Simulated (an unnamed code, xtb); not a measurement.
# C5H10Si2: which of two isomers lies lower

We compare a, `C=C[C@H]1C=C[SiH2][SiH2]1`, a singlet, with b, `CC#C[SiH]1C[SiH2]C1`, a singlet. Both are isolated molecules in the gas phase, relaxed with r2SCAN-D4/def2-SVP; each stands in its lowest conformer found.

a (Å):

```yaml
atoms:
  - { symbol: C, position_ang: [1.0797, 1.8908, -2.6522] }
  - { symbol: C, position_ang: [-0.1236, 2.2815, -2.2091] }
  - { symbol: C, position_ang: [-1.1647, 1.3967, -1.5722] }
  - { symbol: C, position_ang: [-0.9790, -0.0643, -1.9160] }
  - { symbol: C, position_ang: [-0.4661, -0.9934, -1.0809] }
  - { symbol: Si, position_ang: [-0.0082, -0.4518, 0.6623] }
  - { symbol: Si, position_ang: [-1.0919, 1.5949, 0.3540] }
  - { symbol: H, position_ang: [1.7826, 2.6149, -3.0730] }
  - { symbol: H, position_ang: [1.3992, 0.8445, -2.6050] }
  - { symbol: H, position_ang: [-0.3916, 3.3449, -2.2717] }
  - { symbol: H, position_ang: [-2.1600, 1.7336, -1.9195] }
  - { symbol: H, position_ang: [-1.2370, -0.3398, -2.9505] }
  - { symbol: H, position_ang: [-0.3313, -2.0161, -1.4569] }
  - { symbol: H, position_ang: [1.4715, -0.4079, 0.8852] }
  - { symbol: H, position_ang: [-0.5977, -1.3390, 1.7126] }
  - { symbol: H, position_ang: [-0.4108, 2.8617, 0.7522] }
  - { symbol: H, position_ang: [-2.4725, 1.5849, 0.9342] }
```

b (Å):

```xyz
17

C     0.8345    4.0043   -3.0154
C     1.1296    3.0330   -1.9797
C     1.3801    2.2138   -1.1041
C     1.6727   -0.7999   -0.4984
C     0.2007    0.6339    1.2731
Si    1.7310    0.9756    0.1905
Si   -0.0989   -0.9099    0.1961
H    -0.2352    4.2701   -3.0175
H     1.0849    3.6095   -4.0136
H     1.4114    4.9314   -2.8658
H     2.9799    1.3571    0.9197
H     1.8366   -0.9477   -1.5760
H     2.3620   -1.4638    0.0531
H    -1.1355   -0.6758   -0.8547
H    -0.4377   -2.1684    0.9330
H    -0.5802    1.4064    1.3326
H     0.4944    0.3555    2.3008
```

Runs give these differences E(b) − E(a): GFN2-xTB +14.2 kcal/mol; HF/STO-3G −14.3 kcal/mol (at GFN2-xTB geometries); r2SCAN-D4/def2-SVP//GFN2-xTB −2.6 kcal/mol.

Task: Which of the two would you expect CCSD(T)/def2-SVP + ΔMP2/def2-TZVPP electronic energies to favour?

Result: Not settled: CCSD(T)/def2-SVP + ΔMP2/def2-TZVPP gives E(b) − E(a) = −7.3 kcal/mol, but this leans on the basis-set step: CCSD(T) alone gives −0.4 kcal/mol.

Level by level:

```tsv
level	geometry	E(b) − E(a) (kcal/mol)	departure from the last row (kcal/mol)	job, with rough time for the two
GFN2-xTB	GFN2-xTB	+14.2	+21.5	optimisation
HF/STO-3G	GFN2-xTB	−14.3	−7.0	single point, 0.42 s
r2SCAN-D4/def2-SVP//GFN2-xTB	GFN2-xTB	−2.6	+4.7	single point, 5.1 s
r2SCAN-D4/def2-SVP	r2SCAN-D4/def2-SVP	−3.4	+3.9	optimisation, 2.3 min
HF/def2-SVP	r2SCAN-D4/def2-SVP	−6.4	+0.9	part of the CCSD(T) run
MP2/def2-SVP	r2SCAN-D4/def2-SVP	−6.0	+1.3	part of the CCSD(T) run
CCSD(T)/def2-SVP	r2SCAN-D4/def2-SVP	−0.4	+6.9	single point
CCSD(T)/def2-SVP + ΔMP2/def2-TZVPP	r2SCAN-D4/def2-SVP	−7.3		single point, 94 s
```

As drawn, b has 1 C≡C, 3 C–Si, 1 C–H in place of 2 C=C, 1 C–C, 1 Si–Si, 1 Si–H. Structure a has a 5-membered ring, b a 4-membered ring.

GFN2-xTB puts the two in the other order. CCSD(T)/def2-SVP finds them nearly level. The largest departure from CCSD(T)/def2-SVP + ΔMP2/def2-TZVPP is that of GFN2-xTB, 21.5 kcal/mol. A small imaginary or near-zero mode remains, so no thermal terms are given. The last row adds to CCSD(T) the change of the MP2 difference between the two basis sets, here −6.9 kcal/mol, a large step that makes the value less sure.

The correlated steps freeze 15 core orbitals. Programs: unnamed code, xtb 6.7.1; the last row on 4 threads of Arm Neoverse V2 on a shared host.
